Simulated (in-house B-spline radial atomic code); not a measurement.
LDA exchange-only excitations of the seaborgium ion Sg⁶⁺

Method: LDA exchange-only. Computed with a B-spline radial code for spherical atoms: linear response of the closed shell [Rn] 5f14 with the functional's adiabatic kernel; scalar-relativistic (spin-free one-electron X2C), finite nucleus, no spin-orbit coupling, no double excitations, S, P, D and F terms only; shells from n = 4 respond. Only terms of natural parity with L up to 3 were computed.

Spin-orbit coupling is strong here, so these LS terms don't match observed levels.

Command:
```bash
python run_td.py task.json out
```
Settings (radii: box in bohr, nucleus in fm):
```
Z                        106
electrons                100
configuration            [Rn] 5f14
hamiltonian              x2c
method                   lda,
box_radius               14.35
rms_radius               5.96664
intervals                69
```

Time taken, with all properties: 5.1 s on 1 thread of Intel(R) Xeon(R) Platinum 8259CL CPU @ 2.50GHz (Skylake/Cascade Lake), with other jobs on the host.

The lowest states, in the order of their Tamm-Dancoff energies; the method's threshold (minus the highest occupied level) is 96.76 eV. Labels give the largest channel, * marks a mixed state, and oscillator strengths are full-response dipole values. Semilocal kernels can invert the small singlet-triplet splittings of Rydberg terms. Energies in eV:

```csv
state,full response,Tamm-Dancoff,oscillator strength
5f → 6d 3P,32.78,32.83,-
5f → 6d 3F,33.29,33.31,-
5f → 6d 1F,34.03,34.05,-
5f → 6d 1P,35.49,35.71,0.243
5f → 7s 3F,?,?,-
5f → 7s 1F,?,?,-
6p → 6d 3P,42.07,42.14,-
6p → 6d 3F,42.67,42.71,-
6p → 6d 1F,44.66,44.72,-
6p → 7s 3P,47.43,47.44,-
```

Problem. Where does 5f → 7s 1F lie?

Solution. At 37.89 eV in full response, 37.90 eV in Tamm-Dancoff.

Problem. Where does 5f → 7s 3F lie?

Solution. At 37.65 eV in full response, 37.65 eV in Tamm-Dancoff.

Problem. How large is the singlet-triplet splitting of 5f → 6d (F terms) in Tamm-Dancoff?

Solution. 0.741 eV, from the unrounded values.

Problem. What polarisabilities and dispersion coefficient does the method give?

Solution. Dipole 2.958 bohr³, quadrupole 3.853 bohr⁵, C6 16.43 hartree·bohr⁶ for two such species.
